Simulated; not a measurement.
Calculated with an electronic-structure code (gas phase, PBE0-D4/def2-TZVP geometries, no zero-point term in ΔE). CCSD(T)/CBS is the MP2 limit (def2-TZVPP, def2-QZVPP) plus CCSD(T) − MP2 in def2-TZVPP, frozen cores. This one scheme is used for every species. Functionals use def2-TZVPP. Each species was taken in one conformer, which may not be the lowest.

Consider the substitution at a C–C bond: `BCC(N)(F)F` + CH₃OH → `COC(N)(F)F` + `BC`.

```
        level  ΔE (eV)
      PBE0-D4    -0.28
       B2PLYP    -0.29
         PBE0    -0.29
HF/def2-TZVPP    -0.35
```

Q: What does CCSD(T)/CBS give? (Best estimate.)

A: Computed: -0.22 eV. The listed levels differ from it by -0.06, -0.07, -0.07, -0.13 eV.

Largest T1 diagnostic among the species: 0.011.

In def2-TZVPP, CCSD(T) changes the Hartree–Fock value by +0.09 eV (the triples alone add −0.00 eV) and MP2 changes it by +0.11 eV.

CCSD(T)/CBS has its own doubt, a few kJ/mol and more with outer-core shells, so smaller differences from it don't rank the levels.

Wall times of runs on species here (6 to 12 atoms): PBE0-D4/def2-TZVPP single point (4 runs), 1.2 to 2.9 s each; CCSD(T)/def2-TZVPP single point (4 runs), 6.5 s to 3.5 min each. They ran on 2 to 4 threads of AMD EPYC 9R14 or Intel Xeon Platinum 8259CL (where recorded). Some hosts were shared, and the program was a development build.
